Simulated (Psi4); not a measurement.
## Nuclear repulsion and electron count by hand

System: HO (SMILES [OH-]), charge -1, singlet, geometry from GFN2-xTB (a gas-phase anion, which may not be bound at this level). Level: B3LYP/6-311G** (Psi4). Sums are taken with unrounded values, so a last digit can differ.

Coordinates (Å):

```
atom        x        y         z
----  -------  -------  --------
O1    0.00000  0.00000  -0.10875
H2    0.00000  0.00000   0.87003
```

Q: Work out the nuclear repulsion energy and the numbers of alpha and beta electrons.

A: In atomic units each pair adds Z_i Z_j / r_ij, with r in bohr (1 bohr = 0.529177 Å).
| pair | r (Å) | r (bohr) | Z_i Z_j | term (Eh) |
|---|---|---|---|---|
| O1-H2 | 0.9788 | 1.8496 | 8 | 4.3252 |
The sum is 4.3252 Eh; Psi4 gives 4.3252 Eh. The atomic numbers add up to 9, so at charge -1 there are 10 electrons; multiplicity 1 means 0 unpaired, so 5 alpha and 5 beta.
